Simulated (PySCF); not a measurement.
C2H3NSe.
Bonds: N1–C2 (triple), C2–C3, C3–Se4. Hydrogens: H5, H6 on C3; H7 on Se4.

Computed with PBE0-D3(BJ)/def2-SVP geometry optimisation, gas phase in PySCF.

Task: What internal coordinates does the optimisation give?

Result: 
```
        bond  length (Å)
       N1≡C2       1.158
       C2–C3       1.449
      C3–Se4       1.963
C3–H5, C3–H6       1.099
      Se4–H7       1.471
```

Bonds in one row agree within 0.01 Å and their mean is given. A selection of angles:
```
    angle  degrees
 N1–C2–C3    178.9
C2–C3–Se4    113.5
 C2–C3–H5    109.8
Se4–C3–H5    105.3
Se4–C3–H6    109.8
 H5–C3–H6    107.9
C3–Se4–H7     94.1
```

Torsions: H7–Se4–C3–C2 63° (synclinal). The mirror-image conformer, all signs reversed, is as good.

Se4 (selenium bonded to C and H) is bent (angle 94.1°). The 4 heavy atoms lie in one plane (0.003 Å rms).

Whether it is a minimum is left open (no frequencies). The numbers are those of one conformer (C2–C3–Se4–H 63°).

Hardware: an Arm Neoverse V2 with one thread (shared host). Cost: 21 s of wall time. That covers the optimisation of the geometry.
